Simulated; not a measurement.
Values are calculated unless marked as measured or tabulated.
Yb2+, 68 electrons, occupied as [Xe] 4f12 6p2 (not the ground configuration). Level of theory: scalar-relativistic Kohn-Sham, exchange-only PBE, spin-polarised, spherical densities, finite nucleus; open shells are filled with parallel spins first (spin-orbit coupling, left out, can overturn this in heavy ions); Fermi nuclear charge, rms radius 5.3108 fm (a radial shooting solver on a logarithmic mesh with Libxc functionals).

Local quantities along the radius. ELF = 1/(1 + alpha^2) is the electron localisation function; alpha = (tau - tau_W)/tau_unif compares the Pauli kinetic energy density with that of the uniform gas (summed over spins). tau is taken from the large components.

r (bohr),ELF,alpha
0.0008369,0.999,0.02322
0.001134,0.999,0.02406
0.00155,0.999,0.02577
0.0021,0.999,0.02870
0.002846,0.999,0.03361
0.003857,0.998,0.04197
0.00527,0.997,0.05740
0.007142,0.993,0.08655
0.009679,0.978,0.1486
0.01312,0.920,0.2948
0.01792,0.696,0.6613
0.02429,0.385,1.263
0.03292,0.363,1.326
0.04461,0.612,0.7955
0.06095,0.743,0.5889
0.0826,0.549,0.9070
0.1119,0.344,1.380
0.1517,0.615,0.7910
0.2073,0.706,0.6459
0.2809,0.291,1.561
0.3807,0.482,1.037
0.5159,0.713,0.6346
0.7048,0.475,1.051
0.9553,0.365,1.320
1.295,0.594,0.8268
1.755,0.412,1.195
2.397,0.069,3.674
3.249,0.562,0.8836
4.403,0.620,0.7828
5.967,0.204,1.978
8.152,0.006,13.14

On this mesh the ELF has minima near r = 0.028, 0.11, 0.33, 0.82, 2.4 bohr, which separate the shells, and maxima near 0.061 (0.74), 0.18 (0.72), 0.52 (0.71), 1.3 (0.59), 3.8 (0.68).

The run behind this took 0.3 s of wall time on one thread of Arm Neoverse V2. The host was shared, so the time is rough.
